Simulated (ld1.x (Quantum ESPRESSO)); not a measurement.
S (Z = 16): ultrasoft pseudisation with PBE, scalar-relativistic reference atom.

S (Z = 16), ultrasoft, made with ld1.x (Quantum ESPRESSO) 7.5 (PBE, scalar-relativistic). Core [Ne], reference 3s2 3p4. Waves: 3s (bound): rcut 0.80, rcutus 1.10 bohr; 3s channel at -0.9 Ry: rcut 0.80, rcutus 1.10 bohr; 3p (bound): rcut 0.45, rcutus 0.55 bohr; 3p channel at -0.2 Ry: rcut 0.45, rcutus 0.55 bohr. Local part: all-electron potential smoothed inside 0.80 bohr (lloc = -2). Core correction: a·sin(br)/r model core inside 0.35 bohr. Augmentation charge: PSQ, radius 0.35 bohr.

**Question.** Does the generator finish with these settings?

**Answer.** No. ld1.x (Quantum ESPRESSO) 7.5 stopped with "run_pseudo: Errors in PS-KS equation": the pseudo-atom solver did not find the valence states with the expected number of nodes, which is the usual sign of a ghost state. The 3p radius of 0.55 bohr lies inside the outermost node of the all-electron wave at 0.58 bohr. Before that it printed "Warning: n=1, l=0 expected 0 nodes, found 1".

Time and hardware: the run behind this lasted 0.3 s of wall time on one thread (processor not recorded).
